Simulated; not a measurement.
Consider the redistribution: `[OH][Al]([SiH3])[Cl]` + `[CH3][AlH][CH]=O` → `O=[CH][Al]([OH])[SiH3]` + `[CH3][AlH][Cl]`.

Computed with an electronic-structure code on PBE0-D4/def2-TZVP structures; ΔE is electronic, products minus reactants. CBS: MP2 limit from def2 TZ/QZ plus the TZ coupled-cluster correction, frozen cores. Functionals use def2-TZVPP. B3LYP here is the variant with VWN-RPA as its local correlation; programs differ in this. One conformer a species, not always the lowest.

`[OH][Al]([SiH3])[Cl]`:

```xyz
8

O     0.824   -1.002   -1.779
Al   -0.104    0.135   -0.947
Si   -0.093    0.112    1.486
Cl   -1.237    1.522   -2.051
H     0.871   -1.065   -2.732
H     1.297    0.258    2.000
H    -0.920    1.220    2.034
H    -0.638   -1.179    1.989
```

`[CH3][AlH][CH]=O`:

Z-matrix (Å, degrees):
```
C
Al 1 1.941
H 1 1.095 2 110.9
H 1 1.092 2 111.3 3 -120.4
H 1 1.095 2 111.5 3 118.4
C 2 2.033 1 116.8 3 116.2
H 2 1.592 1 124.0 3 -64.0
O 6 1.213 2 118.0 1 4.0
H 6 1.121 2 124.4 1 -176.4
```

`O=[CH][Al]([OH])[SiH3]`:

Z-matrix (Å, degrees):
```
Si
Al 1 2.442
H 1 1.489 2 111.7
H 1 1.490 2 110.5 3 120.4
H 1 1.490 2 110.5 3 -120.4
C 2 2.025 1 117.3 3 179.5
O 2 1.695 1 120.3 3 -0.6
O 6 1.213 2 114.5 1 0.4
H 6 1.120 2 127.6 1 -179.6
H 7 0.955 2 126.5 1 -179.9
```

`[CH3][AlH][Cl]`:

```xyz
7

C    -0.478   -0.647    0.484
Al    0.449    0.638   -0.633
Cl    1.764    2.019    0.257
H    -1.562   -0.540    0.373
H    -0.231   -0.539    1.541
H    -0.235   -1.670    0.178
H     0.293    0.739   -2.201
```

| level | ΔE (kJ/mol) |
| --- | --- |
| LDA (SPW92) | -3.9 |
| BLYP-D4 | -3.5 |
| r2SCAN-D4 | -2.8 |
| BLYP | -3.9 |
| r2SCAN | -2.7 |
| B3LYP | -2.6 |
| BHLYP | -1.4 |
| CAM-B3LYP | -2.2 |

What does CCSD(T)/CBS give? (Estimate.)

The program gave: -1.9 kJ/mol. The listed levels differ from it by -2.0, -1.6, -0.9, -2.0, -0.8, -0.7, 0.5, -0.3 kJ/mol.

Largest T1 diagnostic among the species: 0.016.

Leaving LDA and LC-ωPBE aside and taking each functional with its dispersion term where it has one, the values, not all of them listed here, spread over 2.4 kJ/mol, from PBE-D4 to BHLYP-D4.

CCSD(T)/CBS has its own doubt, a few kJ/mol and more with outer-core shells, so smaller differences from it don't rank the levels.

Wall-clock times of runs on species here (7 to 10 atoms): BLYP-D4/def2-TZVPP single point (4 runs), 1.8 to 2.3 s each; LC-wPBE/def2-TZVPP single point (3 runs), 2.8 s each; PBE0-D4/def2-TZVPP single point (4 runs), 2.3 to 3.2 s each; r2SCAN-D4/def2-TZVPP single point (4 runs), 3.2 to 5.5 s each; PBE0-D4/def2-TZVP relaxation (4 runs), 8 to 73 s each; PBE0-D4/def2-TZVP vibrational analysis (4 runs), 58 s to 2.2 min each. They ran on 2 to 4 threads of Arm Neoverse V1 or Arm Neoverse V2 (where recorded). Some hosts were shared, and the program was a development build.
